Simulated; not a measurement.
**How the barrier moves along a series**

1,3-hydrogen shift: in every member these bonds form or tighten: H–O; these break or loosen: C–H. Only the spectator groups change.

Gas-phase electronic energies, without zero-point energy, by CCSD(T) at an estimated basis limit (MP2 extrapolated from triple and quadruple zeta, plus CCSD(T) − MP2 in triple zeta); the program, def2-TZVPP and QZVPP, frozen cores, on PBE0-D4/def2-TZVP structures. Extrapolation: Hartree–Fock as exp(−7.88 √X), correlation as X^−2.97. All energies, in eV, count from the reactant; the end structure is reached by relaxing down from the saddle. Brackets give SMILES, or, where every atom is bracketed, only which atoms are joined. Steps whose reference was doubtful or whose search ended elsewhere are left out.

| reactants | products | saddle | end structure |
| --- | --- | --- | --- |
| C₂H₄OS ([CH3][C]([O])[SH]) | C₂H₄OS (C=C(O)S) | ? | 0.829 |
| C₃H₆O (CC(C)=O) | C₃H₆O (C=C(C)O) | 2.965 | 0.462 |
| C₂H₆OSi (CC(=O)[SiH3]) | C₂H₆OSi (C=C(O)[SiH3]) | 2.852 | 0.220 |
| C₃H₆O₂ (COC(C)=O) | C₃H₆O₂ (C=C(O)OC) | 3.212 | 1.261 |

(1) What is the height of the saddle for C₂H₄OS ([CH3][C]([O])[SH])? (Judge from chemistry; the value comes from the calculation.)

The T1 diagnostic stays at or below 0.019.

For scale, one of the runs: CCSD(T)/def2-TZVPP, 239 basis functions, launched by `dft run in.yaml --threads 4 --pin off --events-out ev --progress --plain --max-ram 9574MiB`. Time: 110 s of wall clock on 4 CPU threads of a Oxide Virtual Turin-like; the host was shared. Peak host memory: 5 GiB.

Results:

(1) By the calculation: 3.042 eV relative to the reactant, between the members at 2.965 and 3.212.
